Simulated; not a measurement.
Results of a calculation; reference values are marked as such.
Ionisation of the americium ion Am3+, [Rn] 5f6, to [Rn] 5f5 as the strength of local exchange is varied. Code: a radial shooting solver on a logarithmic mesh with Libxc functionals. Model: scalar-relativistic Kohn-Sham, Slater X-alpha exchange (alpha = 2/3 is LDA exchange), no correlation, spin-unpolarised, spherical densities, finite nucleus; Fermi nuclear charge, rms radius 5.9048 fm.

alpha  E(Am3+) (hartree)  exchange (hartree)  IE (eV)  -e of the level emptied (eV)  <r> of it (bohr)
0.55         -30256.0708           -390.3376   32.696                   25.506 (5f)             1.284
0.667        -30339.9359           -474.7117   35.591                   28.162 (5f)             1.249
0.809        -30442.0393           -577.7413   39.286                   31.587 (5f)             1.211
0.836        -30461.4928           -597.4090   40.011                   32.262 (5f)             1.205
0.941        -30537.2649           -674.1303   42.894                   34.957 (5f)             1.180
0.949        -30543.0458           -679.9911   43.118                   35.167 (5f)             1.178

NIST Atomic Spectra Database: 36.8 +/- 0.4 eV (semi-empirical). The Delta-SCF value meets it near alpha = 0.71. Spin polarisation and multiplet splitting are left out, so open shells lie too high by an amount that depends on their filling. Spin-orbit splitting is averaged out at the scalar-relativistic level.

Beside tabulated values, note that spin-unpolarised runs miss the spin-polarisation part of the exchange energy of open shells, and scalar-relativistic runs lack spin-orbit coupling.

Run times: 12 timed runs behind this took 0.2 to 0.22 s of wall time each (median 0.21 s), on one thread (processor not recorded).
